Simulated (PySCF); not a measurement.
Species: C2H9BNP.
Atom-mapped SMILES: `[CH3:1]/[N:2]=[CH:3]/[BH2-:4][PH3+:5]` (hydrogens: H6, H7, H8 on C1; H9 on C3; H10, H11 on B4; H12, H13, H14 on P5)

Jobs on this species (14 atoms, 48 electrons) with PySCF (density fitting). Hardware of each: Arm Neoverse V1, one thread, on a shared host. Other jobs ran on the host; a repeat could differ by tens of per cent or more.

```csv
level and settings,work,basis functions,SCF cycles,wall time
BLYP/pcSseg-1,shieldings,137,?,?
PBE0/def2-SVP,"shieldings, charges and field gradients",119,?,?
wB97X-D/pcSseg-1,shieldings,137,13,16 s
LDA/pcSseg-1,shieldings,137,13,13 s
PBE0/def2-TZVP,"shieldings, charges and field gradients",215,14,29 s
B97-D/pcSseg-1,shieldings,137,14,17 s
PBE0/STO-3G,"shieldings, charges and field gradients",38,11,3.2 s
OPBE/pcSseg-1,shieldings,137,15,18 s
KT2/pcSseg-1,shieldings,137,14,17 s
```

Problem. Fill in the missing figures.

Solution. 
- BLYP/pcSseg-1; shieldings: 17 s, 14 SCF cycles
- PBE0/def2-SVP; shieldings, charges and field gradients: 12 s, 13 SCF cycles

Problem. What do all jobs in the table cost together?

Solution. About 2.4 min; the longest takes about 20 % of that, and about 9.1 times as long as the shortest.
